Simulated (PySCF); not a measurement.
5-fluoro-m-xylene, C8H9F.
SMILES: `Cc1cc(C)cc(F)c1`

All values: PBE0/def2-SVPD (PySCF, non-relativistic), on one gas-phase PBE0-D3(BJ)/def2-SVP geometry that isn't relaxed in the solvent. The solvent is an IEF-PCM continuum (van der Waals radii × 1.2), and excitations are vertical TDDFT with non-equilibrium linear response and a frozen core. Only the electrostatic response of the medium enters.

Gas-phase singlets (H = HOMO, L = LUMO):

| state | E (eV) | λ (nm) | f | leading configuration |
| --- | --- | --- | --- | --- |
| S1 | 5.251 | 236 | 0.010 | H→L 62% |
| S2 | 5.918 | 210 | 0.015 | H-1→L 61% |
| S3 | 6.666 | 186 | 0.001 | H→L+2 98% |
| S4 | 6.708 | 185 | 0.444 | H→L+1 57% |
| S5 | 6.753 | 184 | 0.697 | H-1→L+1 58% |

**Question.** Give the list for benzene (ε = 2.271), n² = 2.25.

**Answer.** 
| state | E (eV) | λ (nm) | f | leading configuration | change by rank (eV) |
| --- | --- | --- | --- | --- | --- |
| S1 | 5.255 | 236 | 0.014 | H→L 62% | +0.004 |
| S2 | 5.880 | 211 | 0.031 | H-1→L 65% | -0.038 |
| S3 | 6.537 | 190 | 0.669 | H→L+1 44% | -0.129 |
| S4 | 6.555 | 189 | 0.797 | H-1→L+1 43% | -0.153 |
| S5 | 6.716 | 185 | 0.003 | H→L+2 97% | -0.037 |

**Question.** What are the lowest 5 singlets in dichloromethane (ε = 8.93)?

**Answer.** 
```
state  E (eV)  λ (nm)      f  leading configuration  change by rank (eV)
   S1   5.268     235  0.012                H→L 60%               +0.017
   S2   5.892     210  0.031              H-1→L 65%               -0.026
   S3   6.567     189  0.650              H→L+1 44%               -0.099
   S4   6.585     188  0.775            H-1→L+1 43%               -0.123
   S5   6.756     184  0.009              H→L+2 96%               +0.003
```

**Question.** How do the frontier levels move from gas to dichloromethane?

**Answer.** 
```json
{"orbital": "LUMO+2", "gas (eV)": "0.72", "solvent (eV)": "0.85", "change (eV)": "+0.13"}
{"orbital": "LUMO+1", "gas (eV)": "-0.10", "solvent (eV)": "-0.10", "change (eV)": "0.00"}
{"orbital": "LUMO", "gas (eV)": "-0.40", "solvent (eV)": "-0.37", "change (eV)": "+0.03"}
{"orbital": "HOMO", "gas (eV)": "-6.97", "solvent (eV)": "-7.00", "change (eV)": "-0.03"}
{"orbital": "HOMO-1", "gas (eV)": "-7.09", "solvent (eV)": "-7.07", "change (eV)": "+0.02"}
{"orbital": "HOMO-2", "gas (eV)": "-9.71", "solvent (eV)": "-9.64", "change (eV)": "+0.07"}
{"orbital": "HOMO-3", "gas (eV)": "-9.72", "solvent (eV)": "-9.70", "change (eV)": "+0.02"}
```

The HOMO–LUMO gap goes from 6.57 to 6.63 eV. Rows go by rank; for HOMO-3 and HOMO-2 the atom shares or the degeneracy differ between the runs, so the row needn't follow one orbital.

Timing: 3 timed runs behind this (TDDFT PBE0/def2-SVPD; inputs of 18 atoms) needed 1.8 to 2.1 min of wall time each, on one thread (processor not recorded).
